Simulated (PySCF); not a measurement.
C3H8BCl. Atoms are numbered in the order given.

```xyz
13

B     -0.5104     0.7417     0.2550
Cl     0.6622     1.6837    -0.6536
H     -1.2721     1.3701     0.9508
C     -0.5979    -0.8199     0.1325
C     -0.8978    -1.4726     1.4933
C      0.5609    -1.5052    -0.5968
H     -1.5167    -0.9315    -0.4873
H     -1.1104    -2.5481     1.3786
H     -0.0341    -1.3805     2.1732
H     -1.7635    -1.0063     1.9894
H      0.7321    -1.0669    -1.5914
H      0.3687    -2.5831    -0.7243
H      1.4993    -1.3990    -0.0273
```

Geometry: ωB97X-D3(BJ)/def2-SVP. Other conformers were not sampled.

Level of theory: M06-2X/def2-TZVP (PySCF).

Atomic charges (e):

```csv
atom,IAO,meta-Löwdin
B1,0.15,0.12
Cl2,-0.08,-0.09
H3,0.01,0.01
C4,-0.25,-0.17
C5,-0.40,-0.32
C6,-0.40,-0.32
H7,0.15,0.12
H8,0.14,0.11
H9,0.13,0.10
H10,0.14,0.11
H11,0.14,0.11
H12,0.13,0.10
H13,0.13,0.10
```

Question: Give the Mayer and Wiberg (Löwdin basis) orders of the bonds. (An estimate is asked for; the answer gives what the named calculation found.)

Answer: 
```csv
bond,Mayer,Wiberg
B1–Cl2,1.30,2.17
B1–H3,1.00,0.90
B1–C4,1.04,1.24
C4–C5,0.94,1.19
C4–C6,0.95,1.21
C4–H7,0.91,0.72
C5–H8,0.97,0.90
C5–H9,0.97,0.90
C5–H10,0.97,0.90
C6–H11,0.97,0.90
C6–H12,0.97,0.90
C6–H13,0.97,0.90
```
